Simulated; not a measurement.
Two members of one family (Tetracyanoporphyrin complexes), computed with an electronic-structure code in the gas phase. The two geometries come from different levels. HOMO and LUMO are taken over both spins. Binding counts from free atoms in the multiplicity of their measured ground term, without zero-point energy. Singlets are spin-restricted. The spins of the ions were chosen, not always searched. Names give formal oxidation states. The structures are stationary points that may keep the symmetry of their start. Remarks come from the PBE and PBE0 runs and from stability tests at other levels; not every state was tested. HOMO above LUMO (over both spins in singlets and doublets, within one spin in higher multiplets; at PBE or PBE0), or a gap under 0.15 eV within one spin, warns that the state may not be the lowest or that an electron is smeared out.

First: MnN tetracyanoporphyrin (singlet, charge 0, r2SCAN-D4/def2-SVP geometry).

Cartesian coordinates in Å:
```
N 4.244 0.924 4.172
C 3.423 0.745 3.364
C 2.419 0.527 2.371
C 2.309 -0.757 1.824
C 3.166 -1.854 2.192
C 2.759 -2.923 1.451
C 1.661 -2.461 0.644
N 1.396 -1.132 0.869
C 0.975 -3.276 -0.266
C 1.377 -4.643 -0.371
N 1.706 -5.758 -0.458
C -0.071 -2.836 -1.088
C -0.737 -3.680 -2.044
C -1.680 -2.903 -2.649
C -1.572 -1.598 -2.052
N -0.579 -1.560 -1.104
C -2.379 -0.512 -2.416
C -3.374 -0.727 -3.418
N -4.185 -0.902 -4.236
C -2.262 0.774 -1.874
C -3.074 1.887 -2.292
C -2.667 2.957 -1.550
C -1.615 2.478 -0.694
N -1.365 1.144 -0.903
C -0.933 3.292 0.221
C -1.326 4.662 0.316
N -1.646 5.780 0.395
C 0.119 2.854 1.035
C 0.833 3.716 1.940
C 1.776 2.939 2.545
C 1.620 1.615 1.999
N 0.611 1.572 1.068
H 3.974 -1.793 2.921
H 3.160 -3.936 1.436
H -0.498 -4.728 -2.222
H -2.387 -3.171 -3.433
H -3.846 1.841 -3.059
H -3.032 3.984 -1.574
H 0.631 4.777 2.078
H 2.519 3.220 3.289
Mn -0.239 -0.089 0.259
N -1.211 -0.449 1.312
```

| level | HOMO (eV) | LUMO (eV) | gap (eV) | vertical IE (eV) | binding per atom (eV) |
| --- | --- | --- | --- | --- | --- |
| PBE-D4/def2-SVP | -5.48 | -4.46 | 1.01 | 7.89 | 6.13 |
| r2SCAN-D4/def2-SVP | -6.13 | -4.57 | 1.56 | 8.18 | 5.78 |
| PBE0-D4/def2-SVP | -7.06 | -4.06 | 3.00 | 8.19 | 5.84 |

Metal–donor distances: 5 × N 1.48 to 2.03 Å. Remarks: restricted SCF unstable in HF, spin-contaminated (⟨S²⟩ up to 2.64) (triplet), gap within one spin near zero at PBE or PBE0 (+1 doublet).

Second: CrCl tetracyanoporphyrin (quartet, charge 0, PBE-D4/def2-SVP geometry; oxidised ion quintet).

Cartesian coordinates in Å:
```
N 4.371 2.446 -3.406
C 3.521 1.984 -2.739
C 2.485 1.425 -1.924
C 1.165 1.495 -2.414
C 0.800 2.097 -3.675
C -0.558 1.963 -3.792
C -1.008 1.279 -2.601
N 0.052 1.009 -1.761
C -2.352 0.943 -2.342
C -3.324 1.303 -3.331
N -4.121 1.601 -4.140
C -2.816 0.282 -1.186
C -4.202 -0.045 -0.942
C -4.244 -0.682 0.271
C -2.883 -0.735 0.754
N -2.021 -0.133 -0.139
C -2.500 -1.322 1.976
C -3.533 -1.904 2.780
N -4.380 -2.377 3.442
C -1.182 -1.382 2.473
C -0.817 -1.984 3.735
C 0.542 -1.847 3.852
C 0.991 -1.163 2.662
N -0.071 -0.874 1.831
C 2.337 -0.838 2.397
C 3.311 -1.217 3.376
N 4.110 -1.524 4.180
C 2.800 -0.167 1.247
C 4.185 0.161 1.002
C 4.227 0.797 -0.212
C 2.866 0.849 -0.694
N 2.001 0.269 0.210
H 1.506 2.563 -4.373
H -1.211 2.293 -4.608
H -5.030 0.189 -1.621
H -5.112 -1.083 0.805
H -1.522 -2.447 4.433
H 1.195 -2.174 4.669
H 5.012 -0.070 1.683
H 5.096 1.200 -0.744
Cr 0.019 -0.129 -0.067
Cl 0.297 -2.052 -1.065
```

Question: Estimate how these quantities change from the first to the second (second minus first).

Answer: 
```csv
level,Δ HOMO (eV),Δ LUMO (eV),Δ gap (eV),Δ vertical IE (eV),Δ binding per atom (eV)
PBE-D4/def2-SVP,-0.42,-0.18,0.24,0.20,-0.03
r2SCAN-D4/def2-SVP,-0.38,-0.18,0.20,0.07,0.00
PBE0-D4/def2-SVP,-0.07,-0.20,-0.13,0.05,0.02
```

Metal–donor distances: 4 × N 2.04 Å, 1 × Cl 2.18 Å. Remarks: spin-contaminated (⟨S²⟩ up to 1.76) (doublet), gap within one spin near zero at PBE or PBE0 (+1 quintet), lower spin may lie lower (+1 quintet), spin-contaminated (⟨S²⟩ up to 6.15) (+1 quintet).

Wall-clock times with 42 atoms in the input: PBE-D4/def2-SVP single point (4 runs), 4.9 to 12 s each; r2SCAN-D4/def2-SVP single point (5 runs), 6.5 to 14 s each; PBE0-D4/def2-SVP single point (5 runs), 3.9 to 13 s each; r2SCAN-D4/def2-SVP relaxation, 39 s; PBE-D4/def2-SVP relaxation, 41 s. They ran on one NVIDIA H100 GPU, with 2 threads of AMD EPYC 7R13. Launch command of the longest: `dft run in.yaml --threads 2 --pin off --events-out ev --progress --plain --max-ram 20480MiB --backend cuda --devices 0, --max-vram 18GiB`. Each time covers all that its run computed. The hosts and some GPUs were shared, and the program was a development build.
